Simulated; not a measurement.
Reactions of C₂H₉ClSi₂ (`C[Si](C)([SiH3])Cl`).

Isolated molecules relaxed with PBE0-D4/def2-TZVP; ΔE leaves out vibrations. CCSD(T)/CBS adds triple-zeta CCSD(T) − MP2 to the extrapolated MP2 energy (def2 sets, frozen cores). This one scheme is used for every species. Functionals use def2-TZVPP. Elements past krypton have def2 core potentials. For Br, Ge, In, Sn outer-core shells are correlated without core-valence functions, which leaves a few kJ/mol of doubt a bond. Scalar relativity is left out up to krypton. Each species was taken in one conformer, which may not be the lowest.

```
                                                                                       reaction  HF/CBS(def2) (eV)  PBE-D4 (eV)  ωB97M-V (eV)  CCSD(T)/CBS(def2) (eV)
          `C[Si](C)([SiH3])Cl` + `C#C[CH](F)[SnH3]` → `C#C[Si](C)(C)Cl` + `F[CH]([SiH3])[SnH3]`              -0.59        -0.31         -0.56                   -0.56
                        `C[Si](C)([SiH3])Cl` + `C[SiH2]OP` → `C[Si](C)(P)Cl` + `C[SiH2]O[SiH3]`              -1.53        -1.33         -1.46                   -1.49
   `C[Si](C)([SiH3])Cl` + `[NH2][In]([OH])[Br]` → `C[Si](O)([SiH3])Cl` + `[CH3][In]([NH2])[Br]`              -0.75        -0.56         -0.67                   -0.64
  `C[Si](C)([SiH3])Cl` + `[NH2][Al]([SH])[Cl]` → `C[Si]([SiH3])(Cl)Cl` + `[CH3][Al]([NH2])[SH]`               0.73         0.58          0.62                    0.65
                  `C[Si](C)([SiH3])Cl` + `C[O][Ge][Cl]` → `[SiH3][O][Ge][Cl]` + `C[Si](C)(C)Cl`              -2.27        -1.76         -2.13                   -2.10
`C[Si](C)([SiH3])Cl` + `O[SiH](O)C[SiH](O)Cl` → `C[Si](C)(O)[SiH3]` + `O[Si@H](Cl)C[Si@H](O)Cl`               0.30         0.34          0.35                    0.35
                                  `C[Si](C)([SiH3])Cl` + `CC#N` → `C[Si](C)(Cl)C#N` + `C[SiH3]`              -0.62        -0.35         -0.60                   -0.57
```

Largest T1 diagnostic: 0.015, for `C[O][Ge][Cl]`.

Wall times of runs on species here (6 to 15 atoms): PBE-D4/def2-TZVPP single point (22 runs), 0.45 to 11 s each on 2 to 4 threads, plus one NVIDIA H100 GPU for 5 of the runs; PBE0-D4/def2-TZVP vibrational analysis (15 runs), 12 s to 6.5 min each on 2 to 4 threads, plus one NVIDIA H100 GPU for one of the runs. They ran on various AMD EPYC, Arm Neoverse and Intel Xeon processors (where recorded). Some hosts and some GPUs were shared with other jobs. The program was a development build.
